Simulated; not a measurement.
Geometry optimisation, DFT PBE, scalar-relativistic, plane waves, PAW.

Input:

```yaml
crystal:
  lattice:
    - [7.67918, 0.0, 0.0]
    - [0.0, 15.358359, 0.0]
    - [0.0, 0.0, 17.2555]
  atoms:
    - { symbol: H, position: [0.409392, 0.0, 0.0579525] }
    - { symbol: H, position: [0.090608, 0.0, 0.0579525] }
    - { symbol: H, position: [0.909392, 0.0, 0.0579525] }
    - { symbol: H, position: [0.590608, 0.0, 0.0579525] }
    - { symbol: H, position: [0.409392, 0.25, 0.0579525] }
    - { symbol: H, position: [0.090608, 0.25, 0.0579525] }
    - { symbol: H, position: [0.909392, 0.25, 0.0579525] }
    - { symbol: H, position: [0.590608, 0.25, 0.0579525] }
    - { symbol: H, position: [0.409392, 0.5, 0.0579525] }
    - { symbol: H, position: [0.090608, 0.5, 0.0579525] }
    - { symbol: H, position: [0.909392, 0.5, 0.0579525] }
    - { symbol: H, position: [0.590608, 0.5, 0.0579525] }
    - { symbol: H, position: [0.409392, 0.75, 0.0579525] }
    - { symbol: H, position: [0.090608, 0.75, 0.0579525] }
    - { symbol: H, position: [0.909392, 0.75, 0.0579525] }
    - { symbol: H, position: [0.590608, 0.75, 0.0579525] }
    - { symbol: Si, position: [0.25, 0.0, 0.1081105] }
    - { symbol: Si, position: [0.75, 0.0, 0.1081105] }
    - { symbol: Si, position: [0.25, 0.25, 0.1081105] }
    - { symbol: Si, position: [0.75, 0.25, 0.1081105] }
    - { symbol: Si, position: [0.25, 0.5, 0.1081105] }
    - { symbol: Si, position: [0.75, 0.5, 0.1081105] }
    - { symbol: Si, position: [0.25, 0.75, 0.1081105] }
    - { symbol: Si, position: [0.75, 0.75, 0.1081105] }
    - { symbol: Si, position: [0.25, 0.125, 0.186781] }
    - { symbol: Si, position: [0.75, 0.125, 0.186781] }
    - { symbol: Si, position: [0.25, 0.375, 0.186781] }
    - { symbol: Si, position: [0.75, 0.375, 0.186781] }
    - { symbol: Si, position: [0.25, 0.625, 0.186781] }
    - { symbol: Si, position: [0.75, 0.625, 0.186781] }
    - { symbol: Si, position: [0.25, 0.875, 0.186781] }
    - { symbol: Si, position: [0.75, 0.875, 0.186781] }
    - { symbol: Si, position: [0.0, 0.125, 0.2654516] }
    - { symbol: Si, position: [0.5, 0.125, 0.2654516] }
    - { symbol: Si, position: [0.0, 0.375, 0.2654516] }
    - { symbol: Si, position: [0.5, 0.375, 0.2654516] }
    - { symbol: Si, position: [0.0, 0.625, 0.2654516] }
    - { symbol: Si, position: [0.5, 0.625, 0.2654516] }
    - { symbol: Si, position: [0.0, 0.875, 0.2654516] }
    - { symbol: Si, position: [0.5, 0.875, 0.2654516] }
    - { symbol: Si, position: [0.0, 0.0, 0.3441222] }
    - { symbol: Si, position: [0.5, 0.0, 0.3441222] }
    - { symbol: Si, position: [0.0, 0.25, 0.3441222] }
    - { symbol: Si, position: [0.5, 0.25, 0.3441222] }
    - { symbol: Si, position: [0.0, 0.5, 0.3441222] }
    - { symbol: Si, position: [0.5, 0.5, 0.3441222] }
    - { symbol: Si, position: [0.0, 0.75, 0.3441222] }
    - { symbol: Si, position: [0.5, 0.75, 0.3441222] }
    - { symbol: Si, position: [0.25, 0.0484534, 0.4204746] }
    - { symbol: Si, position: [0.75, 0.0484534, 0.4204746] }
    - { symbol: Si, position: [0.25, 0.2015466, 0.3996117] }
    - { symbol: Si, position: [0.75, 0.2015466, 0.3996117] }
    - { symbol: Si, position: [0.25, 0.5484534, 0.4204746] }
    - { symbol: Si, position: [0.75, 0.5484534, 0.4204746] }
    - { symbol: Si, position: [0.25, 0.7015466, 0.3996117] }
    - { symbol: Si, position: [0.75, 0.7015466, 0.3996117] }
    - { symbol: Cl, position: [0.0752443, 0.592647, 0.576367] }
    - { symbol: Cl, position: [-0.0332541, 0.7110313, 0.5792646] }
basis:
  ecutwfc: 420.0
kpoints:
  mp_grid: { grid: [2, 1, 1] }
hamiltonian:
  xc: pbe
  pseudopotentials: { kind: paw, paw: { folder: soft_1 } }
scf:
  occupations: { method: gaussian, width: 0.02 }
  lower_state_search: "off"
relax:
  f_tol: 0.03
  max_steps: 60
  adjacent_minimum: "off"
  constraints:
    - { sites: [0, 1, 2, 3, 4, 5, 6, 7, 8, 9, 10, 11, 12, 13, 14, 15, 16, 17, 18, 19, 20, 21, 22, 23] }
```

Command:

```bash
$ dft run input.yaml --threads 4 --pin off --max-ram 10240MiB --backend cpu --events-out ev --progress --plain --runs-dir out
```

Q: Where does it end, and by what steps?

A: The forces met the threshold. Limits of this set-up: thin slab, slab without dipole correction, no dispersion correction for a molecule that may bind weakly, a typed lattice constant that wasn't relaxed here. After 21 steps the energy has fallen by 6.519 eV; Cl57 moved furthest, 1.96 Å. Parted: Cl57–Cl58 (2.00 → 5.22 Å). Joined: Si53–Cl57 (3.08 → 2.09 Å), Si56–Cl58 (3.52 → 2.11 Å).

| step | energy less start (eV) | largest force component (eV/Å) | accepted |
| --- | --- | --- | --- |
| 0 | 0.0000 | 1.274 | yes |
| 1 | -1.0474 | 0.731 | yes |
| 2 | -1.7092 | 0.737 | yes |
| 3 | -2.1561 | 1.023 | yes |
| 4 | -2.5081 | 1.049 | yes |
| 5 | -2.8064 | 0.674 | yes |
| 6 | -3.0426 | 1.039 | yes |
| 7 | -3.3870 | 0.678 | yes |
| 8 | -3.7975 | 1.007 | yes |
| 9 | -4.3241 | 1.486 | yes |
| 10 | -4.9577 | 1.854 | yes |
| 11 | -5.6050 | 1.616 | yes |
| 12 | -5.9158 | 1.140 | yes |
| 13 | -6.1416 | 0.474 | yes |
| 14 | -6.2835 | 0.341 | yes |
| 15 | -6.3746 | 0.397 | yes |
| 16 | -6.4382 | 0.163 | yes |
| 17 | -6.4842 | 0.210 | yes |
| 18 | -6.5110 | 0.065 | yes |
| 19 | -6.5181 | 0.042 | yes |
| 20 | -6.5188 | 0.034 | yes |
| 21 | -6.5189 | 0.014 | yes |

```xyz
58
Lattice="7.6792 0.0000 0.0000 0.0000 15.3584 0.0000 0.0000 0.0000 17.2555" Properties=species:S:1:pos:R:3
H 3.144 0.000 1.000
H 0.696 0.000 1.000
H 6.983 0.000 1.000
H 4.535 0.000 1.000
H 3.144 3.840 1.000
H 0.696 3.840 1.000
H 6.983 3.840 1.000
H 4.535 3.840 1.000
H 3.144 7.679 1.000
H 0.696 7.679 1.000
H 6.983 7.679 1.000
H 4.535 7.679 1.000
H 3.144 11.519 1.000
H 0.696 11.519 1.000
H 6.983 11.519 1.000
H 4.535 11.519 1.000
Si 1.920 0.000 1.866
Si 5.759 0.000 1.866
Si 1.920 3.840 1.866
Si 5.759 3.840 1.866
Si 1.920 7.679 1.866
Si 5.759 7.679 1.866
Si 1.920 11.519 1.866
Si 5.759 11.519 1.866
Si 1.924 1.922 3.165
Si 5.765 1.923 3.164
Si 1.929 5.756 3.281
Si 5.771 5.745 3.265
Si 1.865 9.594 3.159
Si 5.698 9.609 3.178
Si 1.933 13.435 3.281
Si 5.777 13.445 3.266
Si 0.005 1.854 4.487
Si 3.846 1.856 4.483
Si 0.002 5.772 4.681
Si 3.864 5.770 4.679
Si -0.044 9.524 4.479
Si 3.757 9.535 4.542
Si 0.010 13.470 4.683
Si 3.870 13.477 4.680
Si 0.008 0.083 6.022
Si 3.857 0.089 6.021
Si 0.005 3.762 5.966
Si 3.853 3.760 5.963
Si -0.118 7.741 6.006
Si 4.000 7.723 6.032
Si 0.016 11.423 5.896
Si 4.061 11.478 5.964
Si 1.931 0.474 7.375
Si 5.771 0.469 7.389
Si 1.929 2.655 6.642
Si 5.769 2.647 6.650
Si 1.947 8.242 7.059
Si 5.795 8.152 7.570
Si 2.053 10.602 6.609
Si 5.886 10.557 7.206
Cl 1.887 7.902 9.122
Cl -1.822 11.580 9.048
```

Whether the end is a true minimum wasn't checked by a vibrational analysis.

The run took 3.2 min on 4 threads of Arm Neoverse V2, on a shared host, peak memory 3.3 GiB.
